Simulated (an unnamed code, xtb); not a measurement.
## Two structures of CH6FKSi2

Structure X: a singlet given by its coordinates. Structure Y: a singlet given by its coordinates. Both are isolated molecules in the gas phase, relaxed with PBE0-D3(BJ)/def2-SVP.

X (Å):

```xyz
11

C     1.5989   -2.1402    0.1355
F     1.5093   -1.0211    2.7606
K    -0.7288    0.1709    2.3906
Si    2.5738   -1.5739    1.5825
Si    0.3405   -0.7452   -0.4832
H     3.3695   -2.6092    2.3122
H     3.4517   -0.3999    1.3026
H     1.0217   -3.0351    0.4287
H     2.2927   -2.4475   -0.6673
H     1.3244    0.1721   -1.1998
H    -0.2763   -1.4454   -1.6808
```

Close contacts (Å): C1–Si4 1.83, C1–Si5 1.98, F2–K3 2.56, F2–Si4 1.68, K3–Si5 3.20, C1–H8 1.10, C1–H9 1.10, Si4–H6 1.50, Si4–H7 1.49, Si5–H10 1.52, Si5–H11 1.52.

Y (Å):

```xyz
11

C    -0.9328    1.0586    1.3641
F     1.4379   -0.3605    0.8731
K     2.8030   -0.5420   -1.2285
Si   -0.2465   -0.4888    0.5460
Si   -0.3399   -0.7026   -1.7862
H    -2.0328    1.0025    1.3862
H    -1.2488   -1.9110   -1.8881
H    -0.5699    1.1719    2.3978
H    -0.6601    1.9596    0.7927
H    -0.6062   -1.6683    1.4060
H    -1.3090    0.4294   -2.0740
```

Close contacts (Å): C1–Si4 1.88, F2–K3 2.51, F2–Si4 1.72, K3–Si4 3.53, K3–Si5 3.20, Si4–Si5 2.34, C1–H6 1.10, C1–H8 1.10, C1–H9 1.10, Si4–H10 1.50, Si5–H7 1.52, Si5–H11 1.52.

Q: Estimate E(Y) − E(X) at the level CCSD(T)/def2-SVP + ΔMP2/def2-TZVPP.

A: Calculated at CCSD(T)/def2-SVP + ΔMP2/def2-TZVPP: E(Y) − E(X) = −6.6 kcal/mol, so structure Y lies lower.

Level by level:

```
                             level              geometry  E(Y) − E(X) (kcal/mol)  departure from the last row (kcal/mol)  job, with rough time for the two
              PBE0-D3(BJ)/def2-SVP  PBE0-D3(BJ)/def2-SVP                     −10.1                                    −3.4             optimisation, 2.3 min
                       HF/def2-SVP  PBE0-D3(BJ)/def2-SVP                      −6.1                                    +0.6           part of the CCSD(T) run
                      MP2/def2-SVP  PBE0-D3(BJ)/def2-SVP                      −6.4                                    +0.2           part of the CCSD(T) run
                  CCSD(T)/def2-SVP  PBE0-D3(BJ)/def2-SVP                      −7.5                                    −0.8                      single point
CCSD(T)/def2-SVP + ΔMP2/def2-TZVPP  PBE0-D3(BJ)/def2-SVP                      −6.6                                                        single point, 49 s
```

The levels shown agree on the order. The largest departure from CCSD(T)/def2-SVP + ΔMP2/def2-TZVPP is that of PBE0-D3(BJ)/def2-SVP, 3.4 kcal/mol. Levels run at GFN2-xTB geometries aren't shown. The last row adds to CCSD(T) the change of the MP2 difference between the two basis sets, here +0.8 kcal/mol.

With harmonic frequencies from PBE0-D3(BJ)/def2-SVP (ideal gas, rigid rotor, one conformer each, 298.15 K, 1 atm): on the last row, ΔE + ΔZPE = −5.7 kcal/mol. A mode under 50 cm⁻¹ makes harmonic enthalpies and free energies unreliable, so none is given.

The correlated steps freeze 17 core orbitals; the last core shell of K is correlated, in a basis made for valence electrons. Programs: unnamed code; the last row on 2 threads of Arm Neoverse V1 on a shared host.

Hardware: 14 timed runs behind this (inputs of 11 atoms), on 2 threads of Arm Neoverse V1. The machines were shared with other jobs. The unnamed code was a development build.
